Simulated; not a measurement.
**Nudged elastic band run: BClFH3O**

The input (input.yaml):

```yaml
crystal:
  periodic: [false, false, false]
  atoms:
    - { symbol: B, position_ang: [0.052867, -0.063072, 0.148592] }
    - { symbol: Cl, position_ang: [-0.069349, 0.551937, 1.895529] }
    - { symbol: H, position_ang: [1.076458, 0.219557, -0.440153] }
    - { symbol: F, position_ang: [-1.1288, -0.014234, -0.546419] }
    - { symbol: O, position_ang: [0.186871, -1.78408, 0.44965] }
    - { symbol: H, position_ang: [-0.655791, -2.137754, 0.089627] }
    - { symbol: H, position_ang: [0.074644, -1.801956, 1.428874] }
basis:
  gaussian: { orbitals: def2-SVP }
hamiltonian:
  xc: revpbe
  dispersion: d4
neb:
  order_check: false
  images: 9
  f_tol: 0.2
  max_iterations: 60
  final_atoms:
    - { symbol: B, position_ang: [-0.04533625, -0.40812514, -0.61268938] }
    - { symbol: Cl, position_ang: [0.35980606, -0.28110148, 3.24439929] }
    - { symbol: H, position_ang: [0.825656, 0.42562556, -0.50439415] }
    - { symbol: F, position_ang: [-0.96232443, -0.32450522, -1.5884248] }
    - { symbol: O, position_ang: [-0.08908507, -1.45311712, 0.27084575] }
    - { symbol: H, position_ang: [-0.83898565, -2.05858426, 0.10392428] }
    - { symbol: H, position_ang: [0.28716935, -0.92979434, 2.11203902] }
  initial_path:
    images:
      - { positions_ang: [[0.052867, -0.063072, 0.148592], [-0.069349, 0.551937, 1.895529], [1.076458, 0.219557, -0.440153], [-1.1288, -0.014234, -0.546419], [0.186871, -1.78408, 0.44965], [-0.655791, -2.137754, 0.089627], [0.074644, -1.801956, 1.428874]] }
      - { positions_ang: [[0.04277144, -0.0508434, 0.11830954], [-0.05579262, 0.44297641, 1.95785471], [1.06795642, 0.17430986, -0.47131442], [-1.13094491, -0.01180192, -0.57010932], [0.16335242, -1.75147607, 0.46834897], [-0.62011902, -2.15159441, 0.05737414], [0.06967625, -1.68117247, 1.46523638]] }
      - { positions_ang: [[0.03267589, -0.0386148, 0.08802708], [-0.04223623, 0.33401581, 2.02018043], [1.05945485, 0.12906271, -0.50247583], [-1.13308982, -0.00936983, -0.59379963], [0.13983385, -1.71887213, 0.48704793], [-0.58444703, -2.16543483, 0.02512127], [0.0647085, -1.56038893, 1.50159875]] }
      - { positions_ang: [[0.02258033, -0.0263862, 0.05774462], [-0.02867985, 0.22505522, 2.08250614], [1.05095327, 0.08381557, -0.53363725], [-1.13523473, -0.00693775, -0.61748995], [0.11631527, -1.6862682, 0.5057469], [-0.54877505, -2.17927524, -0.00713159], [0.05974075, -1.4396054, 1.53796113]] }
      - { positions_ang: [[0.01248477, -0.0141576, 0.02746215], [-0.01512347, 0.11609463, 2.14483185], [1.04245169, 0.03856842, -0.56479867], [-1.13737963, -0.00450566, -0.64118026], [0.0927967, -1.65366427, 0.52444587], [-0.51310306, -2.19311565, -0.03938445], [0.054773, -1.31882186, 1.57432351]] }
      - { positions_ang: [[0.00238922, -0.00192901, -0.00282031], [-0.00156709, 0.00713404, 2.20715757], [1.03395012, -0.00667872, -0.59596009], [-1.13952454, -0.00207358, -0.66487058], [0.06927812, -1.62106034, 0.54314484], [-0.47743108, -2.20695607, -0.07163731], [0.04980525, -1.19803833, 1.61068588]] }
      - { positions_ang: [[-0.00715588, -0.08316823, -0.12479412], [0.07070754, -0.05051307, 2.41460591], [0.99229129, 0.07978214, -0.5776469], [-1.10408452, -0.06655991, -0.84958142], [0.03760548, -1.58747169, 0.48868502], [-0.54974199, -2.17728171, -0.03652499], [0.09727807, -1.14438953, 1.71095651]] }
      - { positions_ang: [[-0.01670097, -0.16440746, -0.24676794], [0.14298217, -0.10816017, 2.62205425], [0.95063247, 0.16624299, -0.55933371], [-1.0686445, -0.13104624, -1.03429227], [0.00593285, -1.55388305, 0.4342252], [-0.62205291, -2.14760735, -0.00141268], [0.14475089, -1.09074073, 1.81122714]] }
      - { positions_ang: [[-0.02624606, -0.24564669, -0.36874175], [0.2152568, -0.16580728, 2.8295026], [0.90897365, 0.25270385, -0.54102053], [-1.03320448, -0.19553256, -1.21900311], [-0.02573979, -1.52029441, 0.37976538], [-0.69436382, -2.11793299, 0.03369964], [0.19222371, -1.03709193, 1.91149777]] }
      - { positions_ang: [[-0.03579116, -0.32688591, -0.49071556], [0.28753143, -0.22345438, 3.03695094], [0.86731482, 0.3391647, -0.52270734], [-0.99776446, -0.26001889, -1.40371396], [-0.05741243, -1.48670576, 0.32530556], [-0.76667473, -2.08825862, 0.06881196], [0.23969653, -0.98344313, 2.01176839]] }
      - { positions_ang: [[-0.04533625, -0.40812514, -0.61268938], [0.35980606, -0.28110148, 3.24439929], [0.825656, 0.42562556, -0.50439415], [-0.96232443, -0.32450522, -1.5884248], [-0.08908507, -1.45311712, 0.27084575], [-0.83898565, -2.05858426, 0.10392428], [0.28716935, -0.92979434, 2.11203902]] }
```

Launched with:

```bash
$ dft run input.yaml --threads 1 --pin off --max-ram 2048MiB --backend cpu --events-out ev --progress --plain --runs-dir out
```

Output, in part (warnings, iteration lines, the closing report on the highest movable image, with atoms numbered from 0):

```
NEB end point (image 0): max|allowed force component| = 1.038e-2 eV/Å (the criterion of neb.relax_end_points is 4.000e-2)
NEB end point (image 10): max|allowed force component| = 1.363e-2 eV/Å (the criterion of neb.relax_end_points is 4.000e-2)
NEB iter   1: max|band force component| = 6.159e0 eV/Å  barrier→ = 2.3062 eV  barrier← = 2.4915 eV  Δτ_max = 0.1922 Å  (278 SCF iters)
NEB iter   2: max|band force component| = 2.680e0 eV/Å  barrier→ = 0.9727 eV  barrier← = 1.1579 eV  Δτ_max = 0.1992 Å  (279 SCF iters)
NEB iter   3: max|band force component| = 2.698e0 eV/Å  barrier→ = 0.7600 eV  barrier← = 0.9453 eV  Δτ_max = 0.1000 Å  (280 SCF iters)
NEB iter   4: max|band force component| = 8.207e-1 eV/Å  barrier→ = 0.6762 eV  barrier← = 0.8614 eV  Δτ_max = 0.1959 Å  (265 SCF iters)
NEB iter   5: max|band force component| = 2.066e0 eV/Å  barrier→ = 0.7411 eV  barrier← = 0.9263 eV  Δτ_max = 0.0657 Å  (263 SCF iters)
NEB iter   6: max|band force component| = 1.236e0 eV/Å  barrier→ = 0.6505 eV  barrier← = 0.8357 eV  Δτ_max = 0.0956 Å  (246 SCF iters)
NEB iter   7: max|band force component| = 7.283e-1 eV/Å  barrier→ = 0.5841 eV  barrier← = 0.7693 eV  Δτ_max = 0.1001 Å  (244 SCF iters)
NEB iter   8: max|band force component| = 6.521e-1 eV/Å  barrier→ = 0.5322 eV  barrier← = 0.7175 eV  Δτ_max = 0.1000 Å  (254 SCF iters)
NEB iter   9: max|band force component| = 5.730e-1 eV/Å  barrier→ = 0.5095 eV  barrier← = 0.6948 eV  CI = image 3  Δτ_max = 0.0998 Å  (241 SCF iters)
NEB iter  10: max|band force component| = 5.862e-1 eV/Å  barrier→ = 0.5264 eV  barrier← = 0.7117 eV  CI = image 3  Δτ_max = 0.0509 Å  (241 SCF iters)
NEB iter  11: max|band force component| = 8.985e-1 eV/Å  barrier→ = 0.5216 eV  barrier← = 0.7068 eV  CI = image 3  Δτ_max = 0.0251 Å  (237 SCF iters)
NEB iter  12: max|band force component| = 3.342e-1 eV/Å  barrier→ = 0.5206 eV  barrier← = 0.7059 eV  CI = image 3  Δτ_max = 0.0358 Å  (243 SCF iters)
NEB iter  13: max|band force component| = 7.527e-2 eV/Å  barrier→ = 0.5204 eV  barrier← = 0.7057 eV  CI = image 3  Δτ_max = 0.0000 Å  (475 SCF iters)
Total energy: -18002.05144796 eV, -661.5631884837 hartree
Atom 0 at     0.052334    -0.287576    -0.068818 Å, force    -0.002810    -0.020314    -0.009379 eV/Å
Atom 1 at    -0.054785     0.158954     2.131532 Å, force    -0.003950    -0.000084    -0.003694 eV/Å
Atom 2 at     1.072286     0.256679    -0.417459 Å, force    -0.003749    -0.001663     0.003772 eV/Å
Atom 3 at    -1.136381     0.006707    -0.625484 Å, force    -0.000541     0.003618     0.004584 eV/Å
Atom 4 at     0.175617    -1.737118     0.337056 Å, force     0.019617     0.012572     0.007911 eV/Å
Atom 5 at    -0.678955    -2.187874     0.170475 Å, force    -0.009395     0.014273    -0.000427 eV/Å
Atom 6 at     0.106785    -1.239374     1.498398 Å, force     0.000829    -0.008402    -0.002768 eV/Å
Dipole moment:    -0.131575    -0.516149    -0.110848 e Å
```

The forces met the threshold. The threshold of 0.2 eV/Å is loose, so the images may lie well off the minimum-energy path. Another band between the same ends (9 images) ends at a top of the same energy, where a vibrational analysis finds 1 clearly imaginary mode. The orbitals stay closed-shell, which can raise the energy where a bond breaks towards radicals; this wasn't checked here.

Final band (atoms are numbered from 1 in the order of the input):

```
image  path coordinate (Å)  energy (kcal/mol)  B1–Cl2 (Å)  O5–H7 (Å)  Cl2–H7 (Å)
    0                 0.00                0.0        1.86       0.99        2.40
    1                 0.28                1.3        1.91       1.00        2.08
    2                 0.57                6.8        2.05       1.07        1.79
    3                 0.85               12.0        2.25       1.27        1.54
    4                 1.19                5.0        2.53       1.59        1.37
    5                 1.53               -1.4        2.86       1.86        1.31
    6                 1.87               -3.5        3.18       2.05        1.31
    7                 2.21               -4.0        3.43       2.07        1.30
    8                 2.54               -4.2        3.62       2.01        1.31
    9                 2.88               -4.2        3.75       1.97        1.31
   10                 3.22               -4.3        3.88       1.95        1.31
```

Time of the run: 100 s on 1 thread of AMD EPYC 9R45 96-Core Processor (Zen 5), on a shared host, peak memory 0.17 GiB.
